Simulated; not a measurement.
Coulomb parameter of the 5f shell of neutral neptunium in the model configuration [Rn] 5f4.5 6d1 7s1.5, as a second difference U = [E(n + 0.25) + E(n - 0.25) - 2 E(n)] / (0.25)^2 with all orbitals relaxed. "Bare": the charge of the atom changes with n. "Screened": the 7s shell takes up the change at fixed total charge, which measures U(5f,5f) + U(7s,7s) - 2 U(5f,7s). Method: Dirac Kohn-Sham, PBE, spin-unpolarised, spherical densities, finite nucleus; open shells are shared between the two j in proportion to 2j + 1; Fermi nuclear charge, rms radius 5.7436 fm; computed with a radial shooting solver on a logarithmic mesh with Libxc functionals.

case                     configuration  E - E(n) (eV)
start             [Rn] 5f4.5 6d1 7s1.5          0.000
bare +0.25       [Rn] 5f4.75 6d1 7s1.5         -0.333
bare -0.25       [Rn] 5f4.25 6d1 7s1.5          0.861
screened +0.25  [Rn] 5f4.75 6d1 7s1.25          0.482
screened -0.25  [Rn] 5f4.25 6d1 7s1.75         -0.316

U(bare) = 8.444 eV, U(screened by 7s) = 2.650 eV. The step up makes a negative ion, whose loosely bound charge lowers the bare value.

Timing: 5 timed runs behind this took 0.24 to 0.47 s of wall time each (median 0.24 s), on one thread (processor not recorded).
